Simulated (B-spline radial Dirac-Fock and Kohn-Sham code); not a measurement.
# Run log: Pu²⁺

ΔSCF core binding energies without Breit or QED terms, calculated with a radial finite-basis atomic code. Keys: rel is the Hamiltonian (dirac, or spin-free x2c and nr, where L3 and M5 stand for the whole 2p and 3d shells), method is hf or an exchange,correlation pair (spin-unpolarised, also for the hole states), nuc the nuclear model, radius_factor scales its radius, rmax is the box in bohr, h the logarithmic mesh step, order the B-spline order, points the quadrature points per cell, c_factor scales the speed of light, and damp, ndamp, maxit and tol steer the iteration. The run stops when the commutator error falls below 10·tol·max(1, Z/10), or the numerical noise floor, and the energy has settled to about 1e-8 Ha; the virial ratio is −V/T.

Input (task.json):

```json
{"items": [{"Z": 94, "q": 2, "cfg": [[1, 0, 2], [2, 0, 2], [2, 1, 6], [3, 0, 2], [3, 1, 6], [3, 2, 10], [4, 0, 2], [4, 1, 6], [4, 2, 10], [4, 3, 14], [5, 0, 2], [5, 1, 6], [5, 2, 10], [5, 3, 6], [6, 0, 2], [6, 1, 6]], "A": 244, "rrms": 5.8948, "do": "settings", "holes": ["K", "L3", "M5"],
  "settings": [{"rel": "dirac", "method": "hf", "nuc": "fermi", "radius_factor": 1.0, "rmax": 45.0, "h": 0.3, "order": 8, "points": 10, "c_factor": 1.0, "maxit": 53, "damp": 0.5, "ndamp": 3, "tol": 1e-14}]}]}
```

Command: `python xray2_run.py task.json out`

Ground-state iterations:

```
iter   energy (Ha)        error
   1   -29640.92447947  3.99e+00
   2   -29650.35926566  5.44e-01
   3   -29654.82665878  1.71e-01
   4   -29655.23355916  5.38e-02
   5   -29655.27500354  1.98e-02
   6   -29655.28301610  8.16e-03
   7   -29655.28420622  2.20e-03
   8   -29655.28434309  7.77e-04
   9   -29655.28435463  7.60e-05
  10   -29655.28435474  1.26e-05
  11   -29655.28435475  4.28e-07
  12   -29655.28435475  1.50e-08
```

The ground state converged in 12 iterations, with total energy -29655.28435 Ha, virial ratio 1.80880 and highest orbital energy -20.18 eV. ΔSCF binding energies: K (1s) 122592.5 eV, L3 (2p3/2) 18135.8 eV, M5 (3d5/2) 3802.2 eV.

One setting is outside the advised range (tolerance below the noise), but here it does no visible harm: the result matches the run with default settings.
